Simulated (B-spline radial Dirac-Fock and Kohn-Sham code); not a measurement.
**What relativity does to the binding energies of No⁴⁺**

System: nobelium as No⁴⁺ in the configuration [Rn] 5f12.

Both columns are ΔSCF binding energies of the configuration average from a B-spline atomic structure program: non-relativistic Hartree-Fock with a point nucleus, and Dirac-Fock with a finite nucleus and the Coulomb interaction alone, averaged over the two j levels with weights 2j+1.

| shell | Hartree-Fock (eV) | Dirac-Fock (eV) | shift (eV) | shift (%) |
| --- | --- | --- | --- | --- |
| 1s | 125182.1 | 150323.3 | +25141.18 | +20.08 |
| 2s | 22358.3 | 29446.7 | +7088.48 | +31.70 |
| 2p | 21680.7 | 24152.7 | +2471.97 | +11.40 |
| 3s | 5920.6 | 7777.6 | +1857.00 | +31.37 |
| 3p | 5582.6 | 6302.7 | +720.05 | +12.90 |
| 3d | 4957.6 | 4928.4 | -29.24 | -0.59 |
| 4s | 1641.4 | 2171.1 | +529.64 | +32.27 |
| 4p | 1478.4 | 1678.3 | +199.92 | +13.52 |
| 4d | 1175.0 | 1164.8 | -10.21 | -0.87 |
| 5s | 413.8 | 554.6 | +140.83 | +34.03 |
| 5p | 344.7 | 392.3 | +47.58 | +13.80 |
| 5d | 220.9 | 214.1 | -6.78 | -3.07 |
| 5f | 71.72 | 59.72 | -12.00 | -16.73 |
| 6s | 93.87 | 121.6 | +27.71 | +29.52 |
| 6p | 70.86 | 77.87 | +7.01 | +9.89 |

Relativity binds 1s, 2s, 2p, 3s, 3p, 4s, 4p, 5s, 5p, 6s, 6p more strongly, among those listed most of all 5s in relative terms, and 3d, 4d, 5d, 5f more weakly, because the contracted s and p shells screen the nucleus better.

Values without a named source are computed, but for edge energies of neutral atoms, which are taken from tables.
